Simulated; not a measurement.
Values are calculated unless marked as measured or tabulated.
All-electron atom: Db3+ in [Hg] 5f14 6p5 6d2 7s1 (not the ground configuration). Code: a radial shooting solver on a logarithmic mesh with Libxc functionals. Model: Dirac Kohn-Sham, BLYP, spin-unpolarised, spherical densities, finite nucleus; open shells are shared between the two j in proportion to 2j + 1; Fermi nuclear charge, rms radius 5.96 fm (estimated from 0.836 A^(1/3) + 0.57 fm). Some entries of the table are withheld. Estimate them.

orbital     occ.  eigenvalue (eV)  <r> (bohr)
1s1/2          2        -161119.9     0.01106
2s1/2          2        -31771.02     0.04547
2p1/2          2        -30851.90     0.03592
2p3/2          4        -23278.68     0.04809
3s1/2          2        -8370.179      0.1195
3p1/2          2              (1)      0.1111
3p3/2          4              (2)      0.1328
3d3/2          4        -5440.703      0.1136
3d5/2          6        -5108.698      0.1197
4s1/2          2        -2317.320      0.2570
4p1/2          2        -2108.490      0.2531
4p3/2          4        -1608.270      0.2937
4d3/2          4        -1280.699      0.2861
4d5/2          6        -1194.784      0.2974
4f5/2          6        -763.3048      0.2781
4f7/2          8        -738.7701      0.2835
5s1/2          2        -579.3740      0.5161
5p1/2          2        -489.9657      0.5283
5p3/2          4        -354.6256      0.6118
5d3/2          4        -224.0803      0.6596
5d5/2          6        -204.3593      0.6869
6s1/2          2        -114.7988       1.107
6p1/2    1.66667         -86.0671       1.206
6p3/2    3.33333         -62.4495       1.449
5f5/2          6         -56.8157      0.8788
5f7/2          8         -53.4345      0.9030
6d3/2        0.8         -31.0091       1.941
7s1/2          1         -30.2037         (3)
6d5/2        1.2         -29.1807       2.041

Answer. 
(1) 3p1/2 eigenvalue (eV): -7932.020
(2) 3p3/2 eigenvalue (eV): -6128.259
(3) 7s1/2 <r> (bohr): 2.587

The run behind this took 0.21 s on one thread (processor not recorded).
